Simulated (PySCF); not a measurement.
Method: PBE-D3(BJ)/def2-TZVP // ωB97X-D3(BJ)/def2-TZVP run with PySCF. All species are isolated molecules in the gas phase. 

Reference species (SMILES): `BrC(Br)(Br)Br` (neutral, multiplicity 1).

- HOMO–LUMO gap = 3.60 eV
- LUMO = -3.32 eV

Changed species: `BrC(Br)Br` (1 of 4 Br replaced by H; the reference has 0 of 4 Br replaced by H).

Q: Give the shifts of the HOMO–LUMO gap and LUMO.

A: the HOMO–LUMO gap increases by 0.54 eV, to 4.14 eV; the LUMO increases by 0.66 eV, to -2.66 eV.
